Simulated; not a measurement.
The fluorine ion F3+, configuration [He] 2s2 2p2 (the NIST ground configuration).

All-electron calculation, scalar-relativistic Kohn-Sham, OLYP, spin-unpolarised, spherical densities, point nucleus. Program: a radial shooting solver on a logarithmic mesh with Libxc functionals.

Energy parts (hartree):
| part | energy |
|---|---|
| total | -95.46184 |
| kinetic | 95.47096 |
| electron-nucleus | -213.68943 |
| Hartree | 31.20938 |
| exchange-correlation | -8.45275 |

Orbitals (lengths in bohr, moments of r in powers of bohr; r(max) is where P^2 peaks):
orbital  occ.  eigenvalue (hartree)   <1/r>  r(max)
1s          2             -27.26568   8.648  0.1144
2s          2              -3.36500   1.661  0.7173
2p          2              -2.67296   1.562  0.6287
3s          0              -1.02466  0.5657   2.274

The highest occupied level is 2p at -72.735 eV. The density falls to 0.001 e/bohr^3 at r = 2.27 bohr.

Time and hardware: the run behind this took 0.05 s of wall time on one thread (processor not recorded).
